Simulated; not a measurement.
Here is a job for the program.
Input:
```yaml
crystal:
  periodic: [false, false, false]
  atoms:
    - {symbol: C, position_ang: [-0.00000000, -0.00000000, 0.00000000]}
    - {symbol: C, position_ang: [-0.02428489, -0.00797595, 1.29323327]}
    - {symbol: C, position_ang: [0.02428489, 0.00797595, -1.29323327]}
    - {symbol: H, position_ang: [-0.02279966, 0.90521058, 1.86629685]}
    - {symbol: H, position_ang: [-0.04707169, -0.92815861, 1.85453385]}
    - {symbol: H, position_ang: [0.95147753, -0.00077006, -1.84327965]}
    - {symbol: H, position_ang: [-0.88160618, 0.02371808, -1.87755105]}
basis:
  gaussian:
    orbitals: pcseg-0.json
magnetization: {spin_polarized: false}
correlation: {method: mp2}
```
The basis file holds pcseg-0 in the JSON format of the Basis Set Exchange.

What is the computed number of basis functions (unnamed code with MP2/pcseg-0)?

35

Predict the total energy from MP2/pcseg-0.

-115.809681 Ha

What is the computed MP2 correlation energy (MP2/pcseg-0)?

-0.2611 Eh
